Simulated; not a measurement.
Results of a calculation; reference values are marked as such.
Species: Es77+. Configuration: [Ar] 3d4. Level of theory: non-relativistic Kohn-Sham, TPSS, spin-polarised, spherical densities, point nucleus; open shells are filled with parallel spins first (spin-orbit coupling, left out, can overturn this in heavy ions); meta-GGA in the generalised Kohn-Sham scheme; relativity is left out, which matters for an element this heavy (a radial shooting solver on a logarithmic mesh with Libxc functionals).

Normalised radial functions P(r) = r R(r), r in bohr:

r	3s down	3p down	3d up
0.001217	0.3641	0.0140	0.0001
0.001676	0.4782	0.0260	0.0003
0.002327	0.6199	0.0485	0.0008
0.00323	0.7807	0.0894	0.0020
0.004485	0.9417	0.1617	0.0051
0.006225	1.0625	0.2854	0.0128
0.008573	1.0749	0.4802	0.0309
0.0119	0.8825	0.7793	0.0743
0.01652	0.3847	1.1763	0.1714
0.02293	-0.4313	1.5931	0.3742
0.03158	-1.3260	1.8114	0.7453
0.04384	-1.7993	1.4867	1.3645
0.06086	-1.1394	0.3064	2.1743
0.08449	0.7396	-1.4953	2.8721
0.1164	2.5886	-2.8340	2.9478
0.1615	2.8590	-2.6959	2.1470
0.2242	1.5586	-1.3872	0.9717
0.3113	0.3904	-0.3424	0.2278
0.4286	0.0387	-0.0344	0.0230

3s down: eigenvalue -10667.5 eV, 2 radial nodes at r = 0.0195, 0.0754 bohr, <r> = 0.150 bohr, 90 % of the charge inside 0.217 bohr. 3p down: eigenvalue -10418.5 eV, 1 radial node at r = 0.0647 bohr, <r> = 0.141 bohr, 90 % of the charge inside 0.209 bohr. 3d up: eigenvalue -10044.7 eV, 0 radial nodes, <r> = 0.121 bohr, 90 % of the charge inside 0.184 bohr.

Run time: the calculation behind this took 0.1 s of wall time on one thread (processor not recorded).
